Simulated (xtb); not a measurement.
xtb input (GFN2-xTB):

```bash
xtb mol.xyz --gfn 2 --sp --chrg -1 --uhf 0
```
mol.xyz:
```
2

La    -0.00000000    -0.00000000    -0.23655829
O      0.00000000     0.00000000     1.68547780
```

End of the output:

```
         :::::::::::::::::::::::::::::::::::::::::::::::::::::
         ::                     SUMMARY                     ::
         :::::::::::::::::::::::::::::::::::::::::::::::::::::
         :: total energy              -5.402743498589 Eh    ::
         :: gradient norm              0.006872794805 Eh/a0 ::
         :: HOMO-LUMO gap              0.538492008279 eV    ::
         ::.................................................::
         :: SCC energy                -5.415607016081 Eh    ::
         :: -> isotropic ES            0.215141325273 Eh    ::
         :: -> anisotropic ES          0.012966384143 Eh    ::
         :: -> anisotropic XC         -0.005062700767 Eh    ::
         :: -> dispersion             -0.001153840578 Eh    ::
         :: repulsion energy           0.012863517492 Eh    ::
         :: add. restraining           0.000000000000 Eh    ::
         :: total charge              -1.000000000132 e     ::
         :::::::::::::::::::::::::::::::::::::::::::::::::::::

           -------------------------------------------------
          |                Property Printout                |
           -------------------------------------------------

    * Orbital Energies and Occupations

         #    Occupation            Energy/Eh            Energy/eV
      -------------------------------------------------------------
         1        2.0000           -0.3403793              -9.2622
         2        2.0000           -0.1189271              -3.2362
         3        2.0000           -0.0975317              -2.6540
         4        2.0000           -0.0975317              -2.6540
         5        1.9999           -0.0569644              -1.5501 (HOMO)
         6        0.0000           -0.0371751              -1.0116 (LUMO)
         7        0.0000           -0.0371751              -1.0116
         8                         -0.0295338              -0.8037
         9                         -0.0295338              -0.8037
        10                          0.0377518               1.0273
        11                          0.3164038               8.6098
        12                          0.3164038               8.6098
        13                          0.5334164              14.5150
      -------------------------------------------------------------
                  HL-Gap            0.0197892 Eh            0.5385 eV
             Fermi-level           -0.0473992 Eh           -1.2898 eV

     #   Z          covCN         q      C6AA      α(0)
     1  57 La       0.676    -0.297  4086.357   215.267
     2   8 O        0.676    -0.703    28.915     7.204

 Mol. C6AA /au·bohr⁶  :       4623.843218
 Mol. C8AA /au·bohr⁸  :    1109692.653221
 Mol. α(0) /au        :        222.470347

Wiberg/Mayer (AO) data.
largest (>0.10) Wiberg bond orders for each atom

 ---------------------------------------------------------------------------
     #   Z sym  total        # sym  WBO       # sym  WBO       # sym  WBO
 ---------------------------------------------------------------------------
     1  57 La   2.042 --     2 O    2.042
     2   8 O    2.042 --     1 La   2.042
 ---------------------------------------------------------------------------

Topologies differ in total number of bonds
Writing topology from bond orders to xtbtopo.mol

molecular dipole:
                 x           y           z       tot (Debye)
 q only:        0.000       0.000      -2.108
   full:       -0.000      -0.000      -2.609       6.630
molecular quadrupole (traceless):
                xx          xy          yy          xz          yz          zz
 q only:        3.598       0.000       3.598       0.000       0.000      -7.195
  q+dip:        3.129       0.000       3.129       0.000      -0.000      -6.259
   full:        4.514      -0.000       4.514      -0.000      -0.000      -9.028

           -------------------------------------------------
          | TOTAL ENERGY               -5.402743498589 Eh   |
Note: The following floating-point exceptions are signalling: IEEE_UNDERFLOW_FLAG IEEE_DENORMAL
normal termination of xtb
          | GRADIENT NORM               0.006872794805 Eh/α |
          | HOMO-LUMO GAP               0.538492008279 eV   |
           -------------------------------------------------

------------------------------------------------------------------------
------------------------------------------------------------------------
 total:
 SCF:
```

This state (charge -1, singlet) is run at the relaxed geometry of the species with charge 0 and multiplicity 2.
